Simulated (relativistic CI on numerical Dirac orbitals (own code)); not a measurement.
Line list: Electric-dipole lines, Pa XIX

Calculated at this level of theory: Dirac-Coulomb-Breit CI, orbitals from a KLI potential per configuration, model QED, unscaled Slater integrals (own radial code, finite nucleus).

CI space (outside the closed core [Kr] 4d10 4f14): 5s2.5p6.5d5, 5s2.5p6.5d4.5f, 5s2.5p5.5d6, 5s2.5p6.5d4.6s, 5s2.5p6.5d4.5g, 5s.5p6.5d6, 5s2.5p6.5d4.6p, 5s2.5p5.5d5.5f, 5s2.5p6.5d3.5f.6s, 5s2.5p6.5d3.6s.6p, 5s2.5p6.5d4.6d, 5s2.5p5.5d5.5g, 5s.5p6.5d5.5f, 5s2.5p6.5d4.7s, 5s2.5p6.5d3.6s2, 5s2.5p6.5d2.5f.6s2, 5s2.5p6.5d2.5g.6s2, 5s2.5p6.5d2.6s2.6p, 5p6.5d7, 5p5.5d8, 5s2.5p6.5d3.6p2, 5s2.5p6.5d2.5f.6p2, 5s2.5p6.5d2.6s.6p2, 5s2.5p6.5d2.5g.6p2, 5s2.5p6.5d2.6p3. Double excitations out of closed p, d and f shells are left out; levels of such configurations are missing from the list, as are those of other unlisted configurations, and high levels can miss mixing partners. These lack a partner that the ground configuration has and come out too high: 5s2.5p5.5d5.5f, 5s2.5p5.5d5.5g.

| λ vac (nm) | Lower | Upper | A (s⁻¹) | gf | Branching (%) |
| --- | --- | --- | --- | --- | --- |
| 8.7943 | 5s2.5p6.5d5 4P_5/2 [1] | 5s2.5p6.5d4.6p 4D°_3/2 [399] | 1.59e+11 | 7.39e-01 | 66.1 |
| 8.8179 | 5s2.5p6.5d5 4P_5/2 [1] | 5s2.5p6.5d4.5f 2G°_7/2 [394] | 1.19e+11 | 1.11e+00 | 33.7 |
| 8.8251 | 5s2.5p6.5d5 4P_5/2 [1] | 5s2.5p6.5d4.5f 4G°_7/2 [391] | 6.42e+10 | 6.00e-01 | 36.2 |
| 8.8448 | 5s2.5p6.5d5 4P_5/2 [1] | 5s2.5p6.5d4.5f 4G°_7/2 [387] | 5.24e+10 | 4.91e-01 | 50.2 |
| 9.2143 | 5s2.5p6.5d5 6S_5/2 [2] | 5s2.5p6.5d4.5f 2G°_7/2 [394] | 3.28e+10 | 3.34e-01 | 9.3 |
| 9.2526 | 5s2.5p6.5d5 4P_5/2 [1] | 5s2.5p6.5d4.5f 4D°_7/2 [301] | 7.77e+10 | 7.98e-01 | 25.9 |
| 9.3344 | 5s2.5p6.5d5 6S_5/2 [2] | 5s2.5p6.5d4.6p 4H°_7/2 [365] | 2.79e+10 | 2.92e-01 | 57.7 |
| 9.6899 | 5s2.5p6.5d5 6S_5/2 [2] | 5s2.5p6.5d4.5f 4D°_7/2 [301] | 1.19e+11 | 1.34e+00 | 39.6 |
| 9.7243 | 5s2.5p6.5d5 6S_5/2 [2] | 5s2.5p6.5d4.5f 2G°_7/2 [295] | 2.58e+10 | 2.93e-01 | 26.1 |
| 9.7910 | 5s2.5p6.5d5 4G_7/2 [3] | 5s2.5p6.5d4.5f 2G°_9/2 [320] | 2.35e+10 | 3.37e-01 | 10.4 |
| 9.8246 | 5s2.5p6.5d5 4G_11/2 [5] | 5s2.5p6.5d4.5f 2G°_9/2 [320] | 1.13e+11 | 1.64e+00 | 49.9 |
| 9.8409 | 5s2.5p6.5d5 4D_3/2 [4] | 5s2.5p6.5d4.5f 2D°_3/2 [317] | 1.09e+11 | 6.31e-01 | 42.0 |
| 9.8750 | 5s2.5p6.5d5 2D_5/2 [10] | 5s2.5p6.5d4.5f 2G°_7/2 [394] | 5.19e+10 | 6.07e-01 | 14.8 |
| 9.8820 | 5s2.5p6.5d5 4G_11/2 [5] | 5s2.5p6.5d4.5f 2H°_9/2 [309] | 7.33e+10 | 1.07e+00 | 54.4 |
| 9.8960 | 5s2.5p6.5d5 4G_9/2 [6] | 5s2.5p6.5d4.5f 2G°_9/2 [320] | 5.69e+10 | 8.35e-01 | 25.1 |
| 9.9032 | 5s2.5p6.5d5 4G_7/2 [3] | 5s2.5p6.5d4.5f 4D°_7/2 [301] | 5.80e+10 | 6.82e-01 | 19.4 |
| 9.9290 | 5s2.5p6.5d5 4G_11/2 [5] | 5s2.5p6.5d4.5f 4H°_9/2 [303] | 3.03e+10 | 4.48e-01 | 46.4 |
| 9.9364 | 5s2.5p6.5d5 2F_7/2 [9] | 5s2.5p6.5d4.5f 2D°_5/2 [336] | 6.77e+10 | 6.01e-01 | 38.6 |
| 9.9536 | 5s2.5p6.5d5 4D_7/2 [12] | 5s2.5p6.5d4.5f 2G°_9/2 [400] | 5.60e+10 | 8.32e-01 | 14.6 |
| 9.9542 | 5s2.5p6.5d5 4G_9/2 [6] | 5s2.5p6.5d4.5f 2H°_9/2 [309] | 2.85e+10 | 4.24e-01 | 21.2 |
| 9.9606 | 5s2.5p6.5d5 4G_11/2 [5] | 5s2.5p6.5d4.5f 2G°_9/2 [298] | 3.43e+10 | 5.10e-01 | 48.9 |
| 9.9711 | 5s2.5p6.5d5 2I_11/2 [13] | 5s2.5p6.5d4.5f 2G°_9/2 [400] | 1.55e+11 | 2.31e+00 | 40.4 |
| 10.008 | 5s2.5p6.5d5 2F_7/2 [9] | 5s2.5p6.5d4.5f 4F°_5/2 [327] | 6.26e+10 | 5.64e-01 | 32.2 |
| 10.013 | 5s2.5p6.5d5 4G_9/2 [14] | 5s2.5p6.5d4.5f 2G°_9/2 [400] | 9.66e+10 | 1.45e+00 | 25.2 |
| 10.054 | 5s2.5p6.5d5 2I_11/2 [13] | 5s2.5p6.5d4.5f 2H°_11/2 [383] | 1.26e+11 | 2.30e+00 | 27.2 |
| 10.097 | 5s2.5p6.5d5 4G_9/2 [14] | 5s2.5p6.5d4.5f 2H°_11/2 [383] | 3.98e+10 | 7.30e-01 | 8.6 |
| 10.158 | 5s2.5p6.5d5 2I_13/2 [16] | 5s2.5p6.5d4.5f 2H°_11/2 [383] | 2.41e+11 | 4.48e+00 | 52.0 |
| 10.576 | 5s2.5p6.5d5 2I_13/2 [16] | 5s2.5p6.5d4.5f 2L°_15/2 [315] | 3.54e+10 | 9.50e-01 | 100.0 |
| 10.678 | 5s2.5p6.5d5 4G_11/2 [5] | 5s2.5p6.5d4.5f 4L°_13/2 [181] | 2.79e+10 | 6.68e-01 | 99.6 |
| 10.820 | 5s2.5p6.5d5 4P_5/2 [1] | 5s2.5p6.5d4.5f 4G°_7/2 [77] | 2.01e+10 | 2.82e-01 | 95.3 |

Terms are leading LS components. Brackets give the number of a level in order of energy, since labels repeat. The list gives strong lines, with weight on those to low levels, without lines whose two gauges differ by over a factor of 2.5, among the lowest 400 of 11439 levels, so that lines to higher ones, which can be the strongest, are missing. Levels whose partners in the same complex of configurations lie outside the list can be far off, and so can their lines. Rates are taken at the computed energies, electric ones in the length gauge.

At this charge energies of transitions that change n are usually good to better than 1 %, and those within a shell (Δn = 0) to a few per cent. Terms inside the open d or f shell come out 10 to 20 % too wide with unscaled integrals.

LS names give the leading component of a level, which can be under half, so a name can repeat, a term be missing and a line seem to break the LS rules.

Time and hardware: the run behind this took 13 s on one thread of Intel Xeon 6975P-C (Granite Rapids). The host was shared with other jobs, which can slow a run.
